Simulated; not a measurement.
Problem. Spin polarisation of the 4p4 shell in neutral selenium. Start: [Ar] 3d10 4s2 4p(up 2, down 2); electrons of 4p are moved from spin down to spin up, other shells keep equal spins. All-electron calculation, scalar-relativistic Kohn-Sham, PBE, spin-polarised, spherical densities, finite nucleus; Fermi nuclear charge, rms radius of each element as measured or else 0.836 A^(1/3) + 0.57 fm. Program: a radial shooting solver on a logarithmic mesh with Libxc functionals. Estimate the energy gained and the exchange splitting at a moment of 2 Bohr magnetons.

Solution. At moment 2 the spin-polarisation energy is -0.751 eV and the 4p exchange splitting 1.512 eV, that is 0.756 eV per Bohr magneton; E = -I m^2/4 would give I = 0.751 eV.

Of two timed runs behind this, the shorter took 0.17 s of wall time and the longer 0.18 s, on one thread (processor not recorded).
